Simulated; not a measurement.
A set of 12 reactions (redistribution), with CCSD(T)/CBS values in kJ/mol:

| reaction | ΔE |
| --- | --- |
| `N#[C][SnH]([F])[F]` + `C[SiH](F)S` → `[F][SnH]([F])[F]` + `C[SiH](S)C#N` | 56.9 |
| `C/C([SiH3])=N\[SiH3]` + `BNBNC` → `BNBN[SiH3]` + `CC(C)=N[SiH3]` | -117.9 |
| `[CH3][Al]([Cl])[BH]O` + `CNB(F)[SiH3]` → `OBB(F)[SiH3]` + `C[NH][Al]([CH3])[Cl]` | 46.6 |
| `C[S][Ga]([CH3])[F]` + `CO[Si]O` → `C[O][Ga]([CH3])[F]` + `CS[Si]O` | 76.3 |
| `C[SiH](F)P` + `CC[SiH2][SeH]` → `CC[SiH](C)F` + `P[SiH2][SeH]` | -4.7 |
| `O[SiH](O)[O][AlH2]` + `B[SiH](O)F` → `[BH2][AlH2]` + `O[SiH](O)O[SiH](O)F` | 20.9 |
| `O[SiH](O)[CH2][GeH3]` + `[NH2][AlH2]` → `[AlH2][GeH3]` + `NC[SiH](O)O` | 164.5 |
| `FBN[CH2][SnH3]` + `C#C[Se]C` → `C#C[Se]BF` + `CN[CH2][SnH3]` | 103.4 |
| `F[SiH2]S[SiH2]Cl` + `[CH3][Al]([OH])[SiH3]` → `C[SiH2]S[SiH2]Cl` + `[OH][Al]([F])[SiH3]` | -57.6 |
| `FBC(F)Cl` + `O=CC(F)[TeH]` → `O=CC(F)BF` + `FC(Cl)[TeH]` | 18.6 |
| `[BH2][AlH][BH]O` + `OC(F)[SiH3]` → `OBC(F)[SiH3]` + `[BH2][AlH][OH]` | -245.5 |
| `C#C[SiH](O)F` + `O[SiH](O)S[SiH3]` → `O[SiH](O)S[SiH](O)F` + `C#C[SiH3]` | -10.5 |

Gas-phase electronic energies from the program, PBE0-D4/def2-TZVP geometries. CBS: MP2 limit from def2 TZ/QZ plus the TZ coupled-cluster correction, frozen cores. This one scheme is used for every species. Functionals use def2-TZVPP. B3LYP here is the variant with VWN-RPA as its local correlation; programs differ in this. Elements past krypton have def2 core potentials. For Ga, Ge, Se, Sn, Te outer-core shells are correlated without core-valence functions, which leaves a few kJ/mol of doubt a bond. Scalar relativity is left out up to krypton. Each species was taken in one conformer, which may not be the lowest.

**Question.** Give the mean, mean absolute and largest difference (level minus CCSD(T)/CBS, kJ/mol) for: r2SCAN-D4, PBE0-D4, ωB97X-V, PBE, r2SCAN, PBE0, B3LYP, HF/def2-TZVPP, MP2/def2-TZVPP, CCSD/def2-TZVPP, CCSD(T)/def2-TZVPP, MP2/def2-QZVPP, SCS-MP2/def2-QZVPP, HF/CBS(def2). (An estimate is asked.)

**Answer.** The program gave:
```tsv
level	mean	mean absolute	largest
r2SCAN-D4	-0.4	3.3	-6.9
PBE0-D4	0.0	5.7	-18.3
ωB97X-V	-0.4	2.7	8.7
PBE	1.5	9.5	28.0
r2SCAN	-0.2	3.3	7.0
PBE0	0.6	5.6	-20.3
B3LYP	1.7	4.3	-11.7
HF/def2-TZVPP	0.4	5.2	9.9
MP2/def2-TZVPP	0.5	4.2	12.6
CCSD/def2-TZVPP	0.8	1.6	7.8
CCSD(T)/def2-TZVPP	1.0	1.3	5.9
MP2/def2-QZVPP	-0.2	4.2	-14.6
SCS-MP2/def2-QZVPP	0.3	3.1	9.4
HF/CBS(def2)	0.2	5.2	10.4
```

The largest T1 diagnostic in the set is 0.015, for `OBB(F)[SiH3]` (customary mark 0.02).

CCSD(T)/CBS is a level of theory with its own doubt, and the functionals carry their triple-zeta basis error, so these figures describe this set and don't rank the functionals.

Wall-clock times of runs on species here (5 to 14 atoms): PBE0-D4/def2-TZVPP single point (48 runs), 0.65 to 14 s each on 2 to 4 threads, plus one NVIDIA H100 GPU for 3 of the runs; wB97X-V/def2-TZVPP single point (48 runs), 2 to 17 s each on 2 to 4 threads, plus one NVIDIA H100 GPU for 3 of the runs; CCSD(T)/def2-QZVPP single point (3 runs), 31 s to 3.7 min each on 2 threads, plus one NVIDIA H100 GPU for one of the runs; PBE0-D4/def2-TZVP vibrational analysis (29 runs), 16 s to 3.5 min each on 2 to 4 threads, plus one NVIDIA H100 GPU for one of the runs. They ran on various AMD EPYC, Arm Neoverse and Intel Xeon processors (where recorded). Some hosts and some GPUs were shared, so the times are rough. The program was a development build.
